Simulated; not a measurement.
Input (CCSD(T)/def2-SVPD):

Input:
```yaml
crystal:
  periodic: [false, false, false]
  atoms:
    - {symbol: Ni, position_ang: [-0.00000000, -0.00000000, -1.23743486]}
    - {symbol: Br, position_ang: [0.00000000, 0.00000000, 0.98994789]}
basis:
  gaussian:
    orbitals: def2-SVPD
magnetization: {spin_polarized: true, initial_magnetization: 1}
correlation: {method: ccsd_t, electrons: outside_noble_gas}
```

Output:

```
Functional definition: HF
integrals: 0.09 GiB planned
747 factors; integrals over basis functions are off by at most 9.6e-4 eV
mean field: 0.40 GiB planned
mean field evaluation 1: about -110967.9158 eV, gradient 6.7e1 eV
mean field evaluation 2: about -110967.9654 eV, gradient 6.7e1 eV
mean field evaluation 4: about -110971.9142 eV, gradient 5.6e1 eV
mean field evaluation 8: about -110983.6976 eV, gradient 9.5e0 eV
mean field evaluation 16: about -110988.5827 eV, gradient 4.1e-1 eV
mean field evaluation 32: about -110988.6142 eV, gradient 6.7e-1 eV
mean field evaluation 64: about -110988.6762 eV, gradient 9.0e-3 eV
mean field evaluation 96: about -110989.7696 eV, gradient 8.0e-6 eV
mean field evaluation 128: about -110981.2043 eV, gradient 1.1e1 eV
mean field evaluation 160: about -110988.5498 eV, gradient 2.0e-1 eV
mean field evaluation 192: about -110989.7236 eV, gradient 2.4e-1 eV
mean field evaluation 224: about -110985.0691 eV, gradient 1.7e1 eV
mean field evaluation 256: about -110989.6014 eV, gradient 5.3e0 eV
mean field evaluation 288: about -110989.2535 eV, gradient 1.1e-3 eV
mean field evaluation 320: about -110989.2640 eV, gradient 1.9e-1 eV
mean field evaluation 352: about -110988.7166 eV, gradient 1.7e-1 eV
mean field evaluation 384: about -110988.6425 eV, gradient 7.8e-2 eV
mean field evaluation 416: about -110986.7556 eV, gradient 5.5e-1 eV
mean field evaluation 448: about -110987.1081 eV, gradient 5.1e0 eV
mean field evaluation 480: about -110987.1074 eV, gradient 5.1e0 eV
mean field evaluation 512: about -110985.6766 eV, gradient 5.5e-2 eV
mean field evaluation 544: about -110983.3431 eV, gradient 2.2e1 eV
mean field evaluation 576: about -110988.7216 eV, gradient 4.9e-2 eV
mean field evaluation 608: about -110989.6401 eV, gradient 6.3e-1 eV
mean field evaluation 640: about -110989.4930 eV, gradient 1.2e0 eV
mean field evaluation 672: about -110987.5673 eV, gradient 6.4e-4 eV
mean field evaluation 704: about -110987.1534 eV, gradient 7.4e-1 eV
mean field evaluation 736: about -110987.1691 eV, gradient 7.0e-4 eV
mean field evaluation 768: about -110988.1436 eV, gradient 2.7e0 eV
mean field evaluation 800: about -110988.6112 eV, gradient 1.7e0 eV
mean field evaluation 832: about -110986.8692 eV, gradient 2.1e1 eV
mean field evaluation 864: about -110989.7696 eV, gradient 2.3e-3 eV
mean field evaluation 896: about -110985.8268 eV, gradient 5.8e-4 eV
mean field evaluation 928: about -110988.3329 eV, gradient 3.5e-3 eV
mean field evaluation 960: about -110983.0757 eV, gradient 3.4e1 eV
mean field evaluation 992: about -110988.1955 eV, gradient 9.9e-2 eV
mean field evaluation 1024: about -110988.5950 eV, gradient 5.7e-4 eV
mean field evaluation 1056: about -110984.6975 eV, gradient 2.1e0 eV
mean field evaluation 1088: about -110989.5977 eV, gradient 7.0e-1 eV
mean field evaluation 1120: about -110980.9170 eV, gradient 2.4e1 eV
mean field evaluation 1152: about -110984.0249 eV, gradient 5.2e-2 eV
mean field evaluation 1184: about -110984.7554 eV, gradient 6.2e-3 eV
mean field evaluation 1216: about -110985.3035 eV, gradient 1.3e0 eV
mean field evaluation 1248: about -110983.1979 eV, gradient 2.6e-3 eV
mean field evaluation 1280: about -110982.7391 eV, gradient 2.8e0 eV
mean field evaluation 1312: about -110977.9689 eV, gradient 2.1e1 eV
mean field evaluation 1344: about -110988.6489 eV, gradient 6.3e-1 eV
mean field evaluation 1376: about -110988.5807 eV, gradient 3.4e-2 eV
mean field evaluation 1408: about -110988.6741 eV, gradient 4.1e-1 eV
mean field evaluation 1440: about -110986.7201 eV, gradient 3.0e0 eV
mean field evaluation 1472: about -110986.2120 eV, gradient 3.9e0 eV
mean field evaluation 1504: about -110983.2921 eV, gradient 3.9e1 eV
mean field evaluation 1536: about -110986.3453 eV, gradient 8.1e0 eV
mean field evaluation 1568: about -110988.4265 eV, gradient 3.8e-1 eV
mean field -110989.76960459 eV, -4078.7988014009 hartree, gradient 2.3e-6 eV, S^2 1.733877; 27 other end points of the search recorded, 0 dependent functions left out
determinant -110989.76960459 eV, -4078.7988014009 hartree, with singles and doubles -110998.55947661 eV, -4079.1218232395 hartree
determinant -110989.67710898 eV, -4078.7954022497 hartree, with singles and doubles -110998.36856292 eV, -4079.1148072910 hartree
determinant -110989.25353935 eV, -4078.7798363531 hartree, with singles and doubles -110998.08504366 eV, -4079.1043881504 hartree
determinant -110989.12993625 eV, -4078.7752940231 hartree, with singles and doubles -110997.93669150 eV, -4079.0989363087 hartree
determinant -110988.72199543 eV, -4078.7603024744 hartree, with singles and doubles -110999.12814139 eV, -4079.1427212849 hartree
determinant -110988.71913646 eV, -4078.7601974091 hartree, with singles and doubles -110999.12922735 eV, -4079.1427611932 hartree
determinant -110988.67623952 eV, -4078.7586209754 hartree, with singles and doubles -110997.64524873 eV, -4079.0882259845 hartree
determinant -110988.64268767 eV, -4078.7573879680 hartree, with singles and doubles -110997.62992663 eV, -4079.0876629080 hartree
determinant -110988.59500402 eV, -4078.7556356259 hartree, with singles and doubles -110997.56278318 eV, -4079.0851954315 hartree
determinant -110988.58959220 eV, -4078.7554367452 hartree, with singles and doubles -110998.92896631 eV, -4079.1354017357 hartree
determinant -110988.55320593 eV, -4078.7540995745 hartree, with singles and doubles -110997.58927596 eV, -4079.0861690234 hartree
determinant -110988.55010333 eV, -4078.7539855563 hartree, with singles and doubles -110998.80942852 eV, -4079.1310088028 hartree
determinant -110988.33291439 eV, -4078.7460040096 hartree, with singles and doubles -110997.44337150 eV, -4079.0808071334 hartree
determinant -110988.19567134 eV, -4078.7409604208 hartree, with singles and doubles -110997.27889341 eV, -4079.0747626749 hartree
determinant -110988.15520685 eV, -4078.7394733783 hartree, with singles and doubles -110997.24928058 eV, -4079.0736744235 hartree
determinant -110987.56727634 eV, -4078.7178673305 hartree, with singles and doubles -110996.47684138 eV, -4079.0452878066 hartree
determinant -110987.16905010 eV, -4078.7032327859 hartree, with singles and doubles -110996.04244996 eV, -4079.0293242162 hartree
determinant -110989.76960459 eV, -4078.7988014009 hartree, with singles and doubles -110998.20297244 eV, -4079.1087219528 hartree
determinant -110988.72199543 eV, -4078.7603024744 hartree, with singles and doubles -110999.14597901 eV, -4079.1433768054 hartree
determinant -110988.71913646 eV, -4078.7601974091 hartree, with singles and doubles -110999.13565259 eV, -4079.1429973162 hartree
determinant -110988.58959220 eV, -4078.7554367452 hartree, with singles and doubles -110998.95683231 eV, -4079.1364257923 hartree
determinant -110988.55010333 eV, -4078.7539855563 hartree, with singles and doubles -110998.81690238 eV, -4079.1312834621 hartree
23 core orbitals not correlated
reference -110988.72199543 eV, -4078.7603024744 hartree; 9, 8 occupied and 43, 44 virtual orbitals, 747 factors
second order -10.77661555 eV of doubles, -0.00000000 eV of singles
coupled cluster: 0.22 GiB planned
cycle   1  -10.42398222 eV  change    1.4e-6 eV  update   9.6e-6
coupled cluster: 0.22 GiB planned
perturbative correction -0.32814151 eV, -0.0120589780 hartree
Total energy: -110999.47411916 eV, -4079.1554357333 hartree
```

The spin state was set by rule; other spins were not relaxed.
